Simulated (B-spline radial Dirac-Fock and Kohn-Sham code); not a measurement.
M5 emission of Ac

System: the Ac atom, configuration 1s2 2s2 2p6 3s2 3p6 3d10 4s2 4p6 4d10 4f14 5s2 5p6 5d10 6s2 6p6 6d1 7s2.

Input file task.json (cfg lists n, l and occupation; rrms is the nuclear radius in fm):

```json
{"items": [{
  "Z": 89,
  "q": 0,
  "cfg": [[1, 0, 2], [2, 0, 2], [2, 1, 6], [3, 0, 2], [3, 1, 6], [3, 2, 10], [4, 0, 2], [4, 1, 6], [4, 2, 10], [4, 3, 14], [5, 0, 2], [5, 1, 6], [5, 2, 10], [6, 0, 2], [6, 1, 6], [6, 2, 1], [7, 0, 2]],
  "A": 227,
  "rrms": 5.6697,
  "do": ["binding", "quiet", "decay"],
  "holes": ["K", "L1", "L2", "L3", "M1", "M2", "M3", "M4", "M5", "N1", "N2", "N3", "N4", "N5", "N6", "N7"]
}]}
```

Launch: `python xray_run.py task.json out`

Level of theory: a relativistic independent-particle model: LDA orbitals of the hole state, radiative multipoles to third order, Auger rates from the Coulomb interaction with a continuum orbital, Dirac-Fock energies; a radial finite-basis atomic code.

| line | multipole | energy (eV) | rate (s⁻¹) | share (%) |
| --- | --- | --- | --- | --- |
| Mζ1 | E1 | 2291.2 | 5.72e+12 | 2.84 |
| Mα2 | E1 | 2904.5 | 9.44e+12 | 4.68 |
| Mα1 | E1 | 2913.1 | 1.85e+14 | 91.7 |
| M5-O3 | E1 | 3045.4 | 1.27e+12 | 0.629 |
| M5-P3 | E1 | 3206.2 | 2.12e+11 | 0.105 |

The listed lines hold 100.0 % of the radiative rate. The radiative width is 0.133 eV in the length form and 0.133 eV in the velocity form; the two differ because the transition energies are not eigenvalue differences of the potential that gave the orbitals.

Values without a named source are computed, but for edge energies of neutral atoms, which are taken from tables.
